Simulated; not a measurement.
Reactions of C₂H₅F₂N, SMILES `NCC(F)F`.

Gas-phase electronic energies from the program, PBE0-D4/def2-TZVP geometries. CCSD(T)/CBS adds triple-zeta CCSD(T) − MP2 to the extrapolated MP2 energy (def2 sets, frozen cores). This one scheme is used for every species. DFT in def2-TZVPP. Each species was taken in one conformer, which may not be the lowest.

| reaction | HF/CBS(def2) (kcal/mol) | PBE-D4 (kcal/mol) | ωB97X-V (kcal/mol) | CCSD(T)/CBS(def2) (kcal/mol) |
| --- | --- | --- | --- | --- |
| `NCC(F)F` + `C#CN` → `C#CNCN` + `FCF` | 8.4 | 8.5 | 9.6 | 9.4 |
| `NCC(F)F` + `CCO` → `CCOC(F)F` + CH₃NH₂ | -1.6 | 0.7 | 0.2 | 1.4 |
| `NCC(F)F` + `FCCF` → `FCC(F)CC(F)F` + NH₃ | -8.0 | -9.7 | -10.3 | -11.4 |
| `NCC(F)F` + H₂O → `OC(F)F` + CH₃NH₂ | -1.2 | 1.1 | 1.2 | 3.6 |
| `NCC(F)F` + `O=CO` → `NCOC=O` + `FCF` | 7.8 | 9.0 | 9.3 | 9.9 |
| `NCC(F)F` + H₂ → `CC(F)F` + NH₃ | -26.0 | -21.7 | -22.0 | -23.0 |

Largest T1 diagnostic: 0.016, for `O=CO`.

Wall-clock times of runs on species here: PBE0-D4/def2-TZVP vibrational analysis (14 runs), 0.15 s to 3.9 min each. They ran on 2 to 4 threads of various AMD EPYC and Arm Neoverse processors (where recorded), plus one NVIDIA H100 GPU for one of the runs. Some shared hosts and GPUs; development build.
